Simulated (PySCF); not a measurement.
**Rn⁺ (radon, charge +1) across methods**

[Xe] 4f14 5d10 6s2 6p5, 2P determinant. Computed with PySCF 2.14 in aug-cc-pVTZ-PP with one added diffuse shell each of d, f type with ECP60MDF (6s5p5d3f, 67 functions), with a scalar-relativistic core potential.

| method | E (hartree) | mean ε 6s β (eV) | mean ε 6p α (eV) | mean ε 6p β (eV) | Σ⟨r²⟩ (bohr²) | ⟨S²⟩ |
| --- | --- | --- | --- | --- | --- | --- |
| PBE0 | -288.2776 | -32.117 | -17.652 | -16.849 | 58.46 | 0.753 |
| CAM-B3LYP | -288.2619 | -33.769 | -18.934 | -18.206 | 58.64 | 0.752 |
| r2SCAN | -288.3892 | -30.713 | -16.763 | -15.914 | 58.43 | 0.754 |
| M06-L | -288.3920 | -30.260 | -16.099 | -15.425 | 58.90 | 0.752 |
| LDA | -287.9287 | -30.653 | -16.472 | -15.796 | 58.57 | 0.751 |
| wB97X-V | -288.2525 | -34.935 | -19.933 | -19.244 | 58.45 | 0.752 |
| MN15 | -287.6728 | -33.573 | -18.259 | -17.451 | 58.38 | 0.753 |
| UHF | -287.14705 | -36.418 | -20.667 | -19.571 | 58.93 | 0.758 |

Problem. Estimate the same row for PBE.

Solution. E (hartree) = -288.2837; mean ε 6s β (eV) = -30.258; mean ε 6p α (eV) = -16.326; mean ε 6p β (eV) = -15.600; Σ⟨r²⟩ (bohr²) = 58.57; ⟨S²⟩ = 0.752.

Energies and moments cover only the electrons outside the core potential. Spin-orbit coupling, absent here, splits the open shell strongly.
